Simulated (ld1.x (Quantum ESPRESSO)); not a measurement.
How hard is this H TM potential?

hydrogen, norm-conserving Troullier–Martins (Kleinman–Bylander form), made with ld1.x (Quantum ESPRESSO) 7.5 (PBE, fully relativistic). Core none, reference 1s1. Waves: 1s (bound): rc 1.15 bohr. Local part: the s channel. Core correction: none.

Open shells are filled in proportion to 2j + 1 (rel_dist='average').

The pseudo-atom Hamiltonian at the reference potential is diagonalised in spherical Bessel functions j_l(qr) that vanish at 20 bohr, with q² up to the cutoff. All-electron valence levels (Ry): 1s -0.4772.

Problem. How do the lowest levels (Ry) of each channel move with the cutoff, and are there ghosts?

Solution.

```
cutoff (Ry)     s #1    p #1    p #2    d #1    d #2    f #1  Σ f·Δε (mRy)
          8  -0.4215  0.0295  0.1001  0.0773  0.1847  0.1194          55.8
         10  -0.4355  0.0295  0.1001  0.0773  0.1847  0.1194          41.7
         12  -0.4464  0.0294  0.1001  0.0773  0.1847  0.1194          30.8
         15  -0.4549  0.0294  0.1001  0.0773  0.1847  0.1194          22.3
         18  -0.4640  0.0294  0.1001  0.0773  0.1847  0.1194          13.2
         21  -0.4682  0.0294  0.1001  0.0773  0.1847  0.1194           9.0
         30  -0.4742  0.0294  0.1001  0.0773  0.1847  0.1194           3.0
         35  -0.4758  0.0294  0.1000  0.0773  0.1847  0.1194           1.4
         40  -0.4767  0.0294  0.1000  0.0773  0.1847  0.1194           0.6
         45  -0.4769  0.0294  0.1000  0.0773  0.1847  0.1194           0.3
         50  -0.4770  0.0294  0.1000  0.0773  0.1847  0.1194           0.2
        400  -0.4772  0.0294  0.1000  0.0773  0.1847  0.1194           0.0
```

Result: no extra level below or beside the all-electron valence levels (s, p, d, f tested); 10 mRy is reached at 21 Ry and 1 mRy at 40 Ry.

Time and hardware: the run behind this took 0.24 s on one thread (processor not recorded).
